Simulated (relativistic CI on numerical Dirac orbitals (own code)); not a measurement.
# Line list: Electric-dipole lines, Bh⁶⁶⁺

These numbers are calculated, not measured: Dirac-Coulomb-Breit CI, separate exchange-only KLI orbitals for each configuration, model QED (radiative potential, 1s self-energy scaled to tabulated hydrogen-like ionisation energies), unscaled Slater integrals (own radial code, finite nucleus).

CI space (outside the closed core [Ar] 3d10): 4s²4p⁶4d⁵, 4s²4p⁶4d⁴4f, 4s²4p⁵4d⁶, 4s4p⁶4d⁵4f, 4p⁶4d⁷, 4p⁵4d⁸, 4s²4p⁶4d³5s², 4s²4p⁶4d²4f5s², 4s4p⁶4d³4f5s². Double excitations out of closed p, d and f shells are left out; levels of such configurations are missing from the list, as are those of other unlisted configurations, and high levels can miss mixing partners.

| λ vac (nm) | Lower | Upper | A (s⁻¹) | gf | Branching (%) |
| --- | --- | --- | --- | --- | --- |
| 2.3633 | 4s²4p⁶4d⁵ ²D5/2 [1] | 4s²4p⁶4d⁴4f ²D°5/2 [88] | 1.34e+13 | 6.72e+00 | 99.9 |
| 2.3639 | 4s²4p⁶4d⁵ ²D5/2 [1] | 4s²4p⁶4d⁴4f ²P°3/2 [87] | 4.26e+12 | 1.43e+00 | 93.9 |
| 2.3779 | 4s²4p⁶4d⁵ ²D5/2 [1] | 4s²4p⁶4d⁴4f ⁴P°3/2 [83] | 7.32e+12 | 2.48e+00 | 98.9 |
| 2.3958 | 4s²4p⁶4d⁵ ²D5/2 [1] | 4s²4p⁶4d⁴4f ²G°7/2 [80] | 3.80e+12 | 2.62e+00 | 95.2 |
| 2.4028 | 4s²4p⁶4d⁵ ²D5/2 [1] | 4s²4p⁶4d⁴4f ²F°7/2 [78] | 4.86e+12 | 3.37e+00 | 98.0 |
| 2.4271 | 4s²4p⁶4d⁵ ²D5/2 [1] | 4s²4p⁶4d⁴4f ⁴D°7/2 [73] | 1.34e+12 | 9.43e-01 | 71.6 |
| 2.4858 | 4s²4p⁶4d⁵ ⁴D3/2 [5] | 4s²4p⁶4d⁴4f ²P°1/2 [184] | 2.14e+12 | 3.97e-01 | 77.7 |
| 2.5275 | 4s²4p⁶4d⁵ ⁶S5/2 [2] | 4s²4p⁶4d⁴4f ²P°3/2 [167] | 5.07e+11 | 1.94e-01 | 18.2 |
| 2.5291 | 4s²4p⁶4d⁵ ⁶S5/2 [2] | 4s²4p⁶4d⁴4f ²D°5/2 [166] | 4.82e+11 | 2.77e-01 | 19.2 |
| 2.5573 | 4s²4p⁶4d⁵ ²H11/2 [4] | 4s²4p⁶4d⁴4f ⁴I°9/2 [168] | 3.38e+11 | 3.32e-01 | 58.8 |
| 2.5588 | 4s²4p⁶4d⁵ ⁶S5/2 [2] | 4s²4p⁶4d⁴4f ⁴D°7/2 [162] | 1.72e+12 | 1.35e+00 | 59.7 |
| 2.5756 | 4s²4p⁶4d⁵ ⁴D3/2 [5] | 4s²4p⁶4d⁴4f ²P°3/2 [167] | 1.23e+12 | 4.91e-01 | 44.4 |
| 2.5794 | 4s²4p⁶4d⁵ ⁴G7/2 [3] | 4s²4p⁶4d⁴4f ²G°9/2 [165] | 4.13e+11 | 4.12e-01 | 15.2 |
| 2.5863 | 4s²4p⁶4d⁵ ²H11/2 [4] | 4s²4p⁶4d⁴4f ²G°9/2 [165] | 1.48e+12 | 1.49e+00 | 54.7 |
| 2.6005 | 4s²4p⁶4d⁵ ⁴G7/2 [3] | 4s²4p⁶4d⁴4f ⁴D°7/2 [162] | 7.50e+11 | 6.08e-01 | 26.0 |
| 2.6076 | 4s²4p⁶4d⁵ ²G9/2 [6] | 4s²4p⁶4d⁴4f ²G°9/2 [165] | 7.80e+11 | 7.95e-01 | 28.8 |
| 2.6285 | 4s²4p⁶4d⁵ ²F7/2 [8] | 4s²4p⁶4d⁴4f ²D°5/2 [166] | 9.57e+11 | 5.95e-01 | 38.2 |
| 2.7867 | 4s²4p⁶4d⁵ ²G9/2 [6] | 4s²4p⁵4d⁶ ⁴F°7/2 [128] | 6.98e+11 | 6.50e-01 | 85.8 |
| 2.7919 | 4s²4p⁶4d⁵ ⁴G7/2 [3] | 4s²4p⁵4d⁶ ²D°5/2 [122] | 4.20e+11 | 2.95e-01 | 77.9 |
| 2.7932 | 4s²4p⁶4d⁵ ²H11/2 [4] | 4s²4p⁵4d⁶ ²G°9/2 [123] | 9.64e+11 | 1.13e+00 | 91.1 |
| 2.8062 | 4s²4p⁶4d⁵ ²F7/2 [8] | 4s²4p⁵4d⁶ ²F°5/2 [131] | 7.51e+11 | 5.32e-01 | 86.8 |
| 2.8092 | 4s²4p⁶4d⁵ ²D5/2 [7] | 4s²4p⁵4d⁶ ²P°3/2 [127] | 6.97e+11 | 3.30e-01 | 76.9 |
| 2.8225 | 4s²4p⁶4d⁵ ²D5/2 [1] | 4s²4p⁵4d⁶ ²P°3/2 [46] | 6.54e+11 | 3.12e-01 | 92.8 |
| 2.8275 | 4s²4p⁶4d⁵ ²F7/2 [8] | 4s²4p⁵4d⁶ ²G°7/2 [126] | 6.31e+11 | 6.05e-01 | 62.6 |
| 2.8286 | 4s²4p⁶4d⁵ ²D5/2 [7] | 4s²4p⁵4d⁶ ²D°5/2 [125] | 4.10e+11 | 2.95e-01 | 48.7 |
| 2.8320 | 4s²4p⁶4d⁵ ²H11/2 [4] | 4s²4p⁵4d⁶ ²H°11/2 [115] | 7.23e+11 | 1.04e+00 | 96.6 |
| 2.8339 | 4s²4p⁶4d⁵ ²G9/2 [6] | 4s²4p⁵4d⁶ ²G°9/2 [119] | 7.47e+11 | 8.99e-01 | 94.4 |
| 2.8412 | 4s²4p⁶4d⁵ ²D5/2 [1] | 4s²4p⁵4d⁶ ⁴D°7/2 [45] | 2.89e+11 | 2.79e-01 | 86.3 |
| 2.8415 | 4s²4p⁶4d⁵ ²D5/2 [1] | 4s²4p⁵4d⁶ ²D°5/2 [44] | 6.62e+11 | 4.80e-01 | 92.2 |
| 2.8427 | 4s²4p⁶4d⁵ ⁴G7/2 [3] | 4s²4p⁵4d⁶ ⁴G°7/2 [111] | 8.03e+11 | 7.78e-01 | 91.8 |
| 2.8492 | 4s²4p⁶4d⁵ ⁶S5/2 [2] | 4s²4p⁵4d⁶ ²F°5/2 [104] | 8.03e+11 | 5.86e-01 | 90.7 |
| 2.8816 | 4s²4p⁶4d⁵ ²D5/2 [7] | 4s²4p⁵4d⁶ ²F°7/2 [114] | 3.60e+11 | 3.58e-01 | 54.9 |
| 2.8932 | 4s²4p⁶4d⁵ ²D5/2 [7] | 4s²4p⁵4d⁶ ²D°5/2 [113] | 4.06e+11 | 3.06e-01 | 57.2 |
| 2.8953 | 4s²4p⁶4d⁵ ⁶S5/2 [2] | 4s²4p⁵4d⁶ ⁶D°7/2 [97] | 7.93e+11 | 7.97e-01 | 87.2 |
| 2.9133 | 4s²4p⁶4d⁵ ²H11/2 [4] | 4s²4p⁵4d⁶ ²I°13/2 [102] | 4.15e+11 | 7.40e-01 | 96.4 |
| 2.9275 | 4s²4p⁶4d⁵ ²D5/2 [1] | 4s²4p⁵4d⁶ ⁴D°7/2 [42] | 3.31e+11 | 3.40e-01 | 90.0 |
| 2.9302 | 4s²4p⁶4d⁵ ²G9/2 [6] | 4s²4p⁵4d⁶ ⁴G°11/2 [106] | 6.37e+11 | 9.85e-01 | 93.1 |
| 2.9339 | 4s²4p⁶4d⁵ ⁴G7/2 [3] | 4s²4p⁵4d⁶ ²G°9/2 [100] | 7.54e+11 | 9.74e-01 | 91.6 |
| 3.1310 | 4s²4p⁶4d⁵ ⁶S5/2 [2] | 4s²4p⁶4d⁴4f ⁴D°7/2 [73] | 4.31e+11 | 5.06e-01 | 23.1 |
| 3.1388 | 4s²4p⁶4d⁵ ⁴G7/2 [3] | 4s²4p⁶4d⁴4f ²G°9/2 [81] | 3.54e+11 | 5.24e-01 | 82.8 |
| 3.1408 | 4s²4p⁶4d⁵ ²G9/2 [6] | 4s²4p⁶4d⁴4f ²H°11/2 [84] | 4.55e+11 | 8.08e-01 | 91.7 |
| 3.1574 | 4s²4p⁶4d⁵ ²H11/2 [4] | 4s²4p⁶4d⁴4f ²I°13/2 [79] | 5.33e+11 | 1.12e+00 | 99.8 |
| 3.1620 | 4s²4p⁶4d⁵ ²D5/2 [7] | 4s²4p⁶4d⁴4f ²F°7/2 [85] | 2.59e+11 | 3.10e-01 | 47.5 |
| 3.1718 | 4s²4p⁶4d⁵ ²F7/2 [8] | 4s²4p⁶4d⁴4f ²G°9/2 [86] | 3.11e+11 | 4.69e-01 | 74.9 |
| 3.2053 | 4s²4p⁶4d⁵ ²D5/2 [1] | 4s²4p⁶4d⁴4f ²F°7/2 [36] | 2.32e+11 | 2.85e-01 | 99.2 |

Terms are leading LS components. Brackets give the number of a level in order of energy, since labels repeat. The list gives strong lines, with weight on those to low levels, without lines whose two gauges differ by over a factor of 2.5, among the lowest 200 of 1946 levels, so that lines to higher ones, which can be the strongest, are missing. Levels whose partners in the same complex of configurations lie outside the list can be far off, and so can their lines. Rates are taken at the computed energies, electric ones in the length gauge.

At this charge energies of transitions that change n are usually good to better than 1 %, and those within a shell (Δn = 0) to a few per cent.

LS names give the leading component of a level, which can be under half, so a name can repeat, a term be missing and a line seem to break the LS rules.

Timing: the calculation behind this needed 1.6 s of wall time on one thread of AMD EPYC 7R43 (Zen 3). The host was shared with other jobs.
